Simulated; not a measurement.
Results of a calculation; reference values are marked as such.
Species: Nd II. Configuration: [Xe] 4f4 5f1 (not the ground configuration).

Code: a radial shooting solver on a logarithmic mesh with Libxc functionals. Model: Dirac Kohn-Sham, revPBE, spin-unpolarised, spherical densities, finite nucleus; open shells are shared between the two j in proportion to 2j + 1; Fermi nuclear charge, rms radius 4.9123 fm.

Energy parts (hartree):
total: -9629.1529
kinetic: 10383.3037
electron-nucleus: -23506.2036
Hartree: 3716.9190
exchange-correlation: -223.1720

Orbitals (lengths in bohr, moments of r in powers of bohr; r(max) is where P^2 peaks; r(90%) holds 90 % of the orbital's charge):
orbital      occ.  eigenvalue (hartree)   <1/r>   r(max)      <r^4>  r(90%)  small-component weight
1s1/2           2             -1593.751   66.05  0.01509  1.526e-06  0.0426                4.95e-02
2s1/2           2             -257.9577   15.63  0.08565  0.0002480   0.156                1.08e-02
2p1/2           2             -244.0557   15.61  0.06509  0.0001551   0.139                1.09e-02
2p3/2           4             -224.9451   14.03  0.07053  0.0001966   0.147                1.02e-02
3s1/2           2             -56.23177   5.665   0.2439   0.009923   0.391                3.36e-03
3p1/2           2             -50.29595   5.578   0.2308   0.009161   0.384                3.30e-03
3p3/2           4             -46.48037   5.182   0.2425    0.01095   0.401                3.10e-03
3d3/2           4             -36.14887   5.052   0.1941   0.008215   0.374                2.98e-03
3d5/2           6             -35.32409   4.952   0.1974   0.008684   0.380                2.93e-03
4s1/2           2             -11.45691   2.352   0.5656     0.2524   0.873                1.04e-03
4p1/2           2              -9.21669   2.246   0.5731     0.2938   0.908                9.73e-04
4p3/2           4              -8.39041   2.115   0.5981     0.3503   0.949                9.08e-04
4d3/2           4              -4.71016   1.894   0.6142     0.5341    1.06                7.54e-04
4d5/2           6              -4.56420   1.861   0.6224     0.5657    1.07                7.37e-04
4f5/2     1.71429              -0.41336   1.263   0.6604      7.876    1.91                3.74e-04
4f7/2     2.28571              -0.39836   1.247   0.6656      8.548    1.94                3.67e-04
5s1/2           2              -1.83133  0.9014    1.323      8.757    2.12                2.20e-04
5p1/2           2              -1.23414  0.7928    1.450      14.78    2.42                1.73e-04
5p3/2           4              -1.12218  0.7474    1.522      18.13    2.54                1.57e-04
5f5/2    0.428571              -0.09198  0.1332    8.133      10270    12.4                5.59e-06
5f7/2    0.571429              -0.09188  0.1333    8.143      10320    12.5                5.71e-06

The highest occupied level is 5f7/2 at -2.500 eV. The electron density at the nucleus is 4.538e+05 e/bohr^3.

Run time: the run behind this needed 0.2 s (wall time) on one thread (processor not recorded).
